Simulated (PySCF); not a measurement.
## Löwdin shares of the frontier orbitals

C₄H₁₂OSi₂.
Cartesian coordinates in Å at the PBE0-D3(BJ)/def2-SVP level; atoms count from 1:
```
atom  x, y, z in Å
Si1    3.2885    0.1762    0.0106
O2     1.6638    0.3717   -0.2256
Si3    0.3378   -0.1318   -1.1033
C4    -1.1374    0.9992   -0.7851
C5    -2.2687    0.0260   -0.4126
C6    -1.6722   -1.1506    0.3693
C7    -0.4655   -1.6953   -0.4127
H8     3.8171    1.3728    0.7256
H9     3.5522   -1.0424    0.8356
H10    3.9956    0.0293   -1.2995
H11    0.7605   -0.2537   -2.5341
H12   -1.4015    1.6714   -1.6149
H13   -0.8758    1.6384    0.0764
H14   -3.0703    0.5227    0.1581
H15   -2.7393   -0.3617   -1.3339
H16   -2.4286   -1.9284    0.5638
H17   -1.3355   -0.7894    1.3574
H18    0.2033   -2.3194    0.1993
H19   -0.8077   -2.3214   -1.2559
```

Level of theory: PySCF, TDDFT wB97X-D/def2-SVPD, vertical, gas phase, core orbitals frozen in the response.

Frontier orbitals with the atoms that hold most of them (Löwdin shares over 4%, at most four atoms; ? is withheld):

| orbital | ε (eV) | atoms |
| --- | --- | --- |
| HOMO-3 | -11.05 | Si1 23%, H9 19%, O2 16%, H10 9% |
| HOMO-2 | -10.93 | Si1 14%, O2 13%, C5 11%, H8 10% |
| HOMO-1 | -10.13 | ? |
| HOMO | ? | C7 23%, C4 18%, Si3 16%, O2 15% |
| LUMO | 1.84 | ? |
| LUMO+1 | 2.23 | Si1 26%, Si3 10%, C5 6%, H9 6% |
| LUMO+2 | 2.41 | Si1 30%, Si3 8%, C5 7%, H8 6% |

Task: Give the leading atoms of the HOMO-1.

Result: O2 (bonded to 2 Si) 22%; Si3 (bonded to 2 C, O and H) 19%; H11 (bonded to Si) 18%; C4 (bonded to C, Si and 2 H) 10%.

Task: Give the leading atoms of the LUMO.

Result: Si1 (bonded to O and 3 H) 31%; Si3 (bonded to 2 C, O and H) 16%; O2 (bonded to 2 Si) 10%; H10 (bonded to Si) 10%. By element: silicon 47%, oxygen 10%, hydrogen 10% or more.

Task: What is the HOMO energy, and the HOMO–LUMO gap?

Result: ε(HOMO) = -9.61 eV; the gap is 11.46 eV (0.4211 hartree).

Task: The HOMO–LUMO gap is 11.46 eV. Where does the response calculation put the lowest singlet, and from which orbitals?

Result: S1 is at 7.21 eV (f = 0.0002), 4.25 eV below the gap, made of HOMO→LUMO (73%). 

Next come S2 at 7.52 eV (f 0.0005), HOMO-1→LUMO (67%), HOMO-2→LUMO (9%); S3 at 7.80 eV (f 0.0075), HOMO→LUMO+1 (49%), HOMO→LUMO+2 (24%); S4 at 8.08 eV (f 0.010), HOMO-3→LUMO (30%), HOMO→LUMO+3 (15%), HOMO→LUMO+1 (11%); S5 at 8.12 eV (f 0.020), HOMO→LUMO+3 (20%), HOMO-2→LUMO (17%), HOMO→LUMO+2 (12%).

Löwdin shares depend on the basis, the more so with diffuse functions.

One conformer stands for the species.

Without π bonds the low states are Rydberg-like; a valence basis with one diffuse set may place them up to an eV too high.

Time and hardware: the TDDFT wB97X-D/def2-SVPD run behind this (19 atoms in its input) took 5 min on one thread of Arm Neoverse N1, with a peak memory of 1.3 GiB. The host was shared with other jobs.
